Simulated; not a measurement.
Reactions of CH₅BTe (`CB[TeH]`).

Isolated molecules relaxed with PBE0-D4/def2-TZVP; ΔE leaves out vibrations. CCSD(T)/CBS is the MP2 limit (def2-TZVPP, def2-QZVPP) plus CCSD(T) − MP2 in def2-TZVPP, frozen cores. This one scheme is used for every species. DFT in def2-TZVPP. Elements past krypton have def2 core potentials. For As, Ge, In, Te outer-core shells are correlated without core-valence functions, which leaves a few kJ/mol of doubt a bond. Scalar relativity is left out up to krypton. Each species was taken in one conformer, which may not be the lowest.

```csv
reaction,ωB97X-V (kJ/mol)
`CB[TeH]` + `NCBO` → `CBCN` + `OB[TeH]`,39
`CB[TeH]` + `N[AsH2]` → `N[AsH][TeH]` + `BC`,14
`CB[TeH]` + H₂O → `CBO` + H₂Te,-78
`CB[TeH]` + `NC[SiH](N)O` → `CB(N)[TeH]` + `C[SiH](N)O`,-200
`CB[TeH]` + `Cl[CH](Cl)[InH2]` → `[InH2][BH][TeH]` + `CC(Cl)Cl`,9
`CB[TeH]` + `BCC[SiH3]` → `BCCBC` + `[SiH3][TeH]`,5
`CB[TeH]` + `FCCl` → `FC(Cl)[TeH]` + `BC`,130
`CB[TeH]` + `[NH2][GeH2][F]` → `C[NH][GeH2][F]` + `B[TeH]`,86
`CB[TeH]` + `C[SiH](N)[GeH2][NH2]` → `CB[Te]C` + `N[SiH2][GeH2][NH2]`,45
`CB[TeH]` + `CC[SiH3]` → `CC([SiH3])[TeH]` + `BC`,110
```

Give the CCSD(T)/CBS values in the same order. (An estimate is asked.)

Computed: 43, 16, -62, -204, 8, 12, 135, 89, 40, 107 kJ/mol.

Largest T1 diagnostic: 0.016, for `[InH2][BH][TeH]`.

Wall times of runs on species here (3 to 15 atoms): PBE0-D4/def2-TZVPP single point (29 runs), 0.2 to 6.5 s each on 2 to 4 threads, plus one NVIDIA H100 GPU for one of the runs; PBE0-D4/def2-TZVP vibrational analysis (21 runs), 0.8 s to 3.6 min each on 2 to 4 threads. They ran on various AMD EPYC, Arm Neoverse and Intel Xeon processors (where recorded). Some hosts and some GPUs were shared, and the program was a development build.
